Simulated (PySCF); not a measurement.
Ag(PMe3)F, C3H9AgFP (singlet state).
Bonds: Ag1–P2, Ag1–F15, P2–C3, P2–C4, P2–C5. Hydrogens: H6, H7, H8 on C3; H9, H10, H11 on C4; H12, H13, H14 on C5.

Method used: PBE0-D3(BJ)/def2-SVP geometry optimisation, gas phase, def2 core potentials past Kr (PySCF).

Question: How far are the bound atoms from Ag1?

Answer: 2 atoms: F15 1.957 Å, P2 2.300 Å. The nearest atom not counted as bound is C5, at 3.49 Å (others tie with it).

Question: What is the shape at Ag1?

Answer: Linear: angle 179.8°.

Question: What are the other bond lengths?

Answer: P2–C3, P2–C4, P2–C5 1.828 Å; C3–H6 and 8 like bonds 1.100 Å.

Question: Give some angles away from the centre.

Answer: Ag1–P2–C3 115.1°, C3–P2–C4 103.4°.

Question: What are the rotational constants (commonest isotopes, rigid rotor)?

Answer: A = 3588, B = 849.4, C = 849.3 MHz: a prolate symmetric top.

Point group: C3v (tolerance 0.08 Å). Charge 0, singlet. Stationary, but not proved a minimum.

The PBE0-D3(BJ)/def2-SVP geometry optimisation behind this (15 atoms in its input) needed 58 s of wall time on one thread of Arm Neoverse V2, with a peak memory of 0.6 GiB. The host was shared with other jobs, which can slow a run.
